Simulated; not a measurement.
Results of a calculation; reference values are marked as such.
No2+, 100 electrons, occupied as [Hg] 5f14 6p4 6d2 (not the ground configuration).

Level of theory: Dirac Kohn-Sham, HCTH/407, spin-unpolarised, spherical densities, finite nucleus; open shells are shared between the two j in proportion to 2j + 1; Fermi nuclear charge, rms radius 5.9 fm (estimated from 0.836 A^(1/3) + 0.57 fm) (a radial shooting solver on a logarithmic mesh with Libxc functionals).

Energy parts (hartree):
part                       energy
total                 -36774.2388
kinetic                48012.7767
electron-nucleus      -97645.9848
Hartree                13459.5873
exchange-correlation    -600.6180

Orbitals (lengths in bohr, moments of r in powers of bohr; <r^-3> diverges for s and p1/2):
orbital     occ.  eigenvalue (hartree)  <r^-3>
1s1/2          2             -5492.339       -
2s1/2          2             -1069.702       -
2p1/2          2             -1037.398       -
2p3/2          4             -799.1024   51770
3s1/2          2             -279.1759       -
3p1/2          2             -263.9143       -
3p3/2          4             -207.5199   13450
3d3/2          4             -183.4759    2423
3d5/2          6             -172.7961    1742
4s1/2          2             -75.69442       -
4p1/2          2             -68.50030       -
4p3/2          4             -53.03326    3762
4d3/2          4             -41.68082   650.6
4d5/2          6             -38.96290   453.0
4f5/2          6             -23.97751   118.8
4f7/2          8             -23.21224   109.5
5s1/2          2             -18.08391       -
5p1/2          2             -15.05956       -
5p3/2          4             -10.98023   983.8
5d3/2          4              -6.55412   146.9
5d5/2          6              -5.95478   99.98
6s1/2          2              -3.12138       -
6p1/2    1.33333              -2.19958       -
6p3/2    2.66667              -1.55167   144.6
5f5/2          6              -1.06474   14.74
5f7/2          8              -0.97469   13.11
6d3/2        0.8              -0.60456   10.14
6d5/2        1.2              -0.56486   6.471

The highest occupied level is 6d5/2 at -15.371 eV. The electron density at the nucleus is 1.448e+07 e/bohr^3. Summed over all electrons, <r^2> = 57.29 bohr^2, which gives a Langevin (diamagnetic) susceptibility term of -45.4 x 10^-6 cm^3/mol. The density falls to 0.001 e/bohr^3 at r = 4.01 bohr.

Run on one thread of a shared host, so times are rough (Arm Neoverse V2): 0.21 s of CPU time, 0.21 s wall, 16 iterations on 2299 mesh points.
